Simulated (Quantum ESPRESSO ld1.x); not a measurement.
Question: Species: Ac II. Configuration: [Rn] 7s1 6d1 (not the ground configuration). Method: non-relativistic Kohn-Sham, HCTH/120, spin-unpolarised, spherical densities, point nucleus; relativity is left out, which matters for an element this heavy; computed with ld1.x of Quantum ESPRESSO 7.5. Some entries of the table are withheld. Estimate them.

| orbital | occ. | eigenvalue (eV) | <r^2> (bohr^2) | <1/r> (bohr^-1) |
|---|---|---|---|---|
| 1s | 2 | -93743.185 | 0.0003860 | 88.42 |
| 2s | 2 | -16152.147 | 0.005942 | 20.94 |
| 2p | 6 | (1) | 0.004366 | 20.98 |
| 3s | 2 | -4023.163 | 0.03600 | 8.216 |
| 3p | 6 | -3759.927 | 0.03289 | 8.180 |
| 3d | 10 | -3268.177 | 0.02496 | 8.129 |
| 4s | 2 | -993.819 | 0.1641 | 3.692 |
| 4p | 6 | -873.959 | 0.1654 | 3.615 |
| 4d | 10 | -650.971 | 0.1659 | 3.459 |
| 4f | 14 | (2) | 0.1612 | 3.206 |
| 5s | 2 | -216.883 | 0.7160 | 1.683 |
| 5p | 6 | -171.914 | 0.7894 | (3) |
| 5d | 10 | -94.287 | 1.018 | 1.386 |
| 6s | 2 | -38.068 | 3.578 | 0.7186 |
| 6p | 6 | -25.725 | 4.555 | 0.6346 |
| 6d | 1 | -8.753 | 10.07 | 0.4318 |
| 7s | 1 | -7.635 | 22.49 | 0.2769 |

Answer: 
(1) 2p eigenvalue (eV): -15610.775
(2) 4f eigenvalue (eV): -343.217
(3) 5p <1/r> (bohr^-1): 1.592

The calculation behind this took 1.3 s of wall time on one thread (processor not recorded).
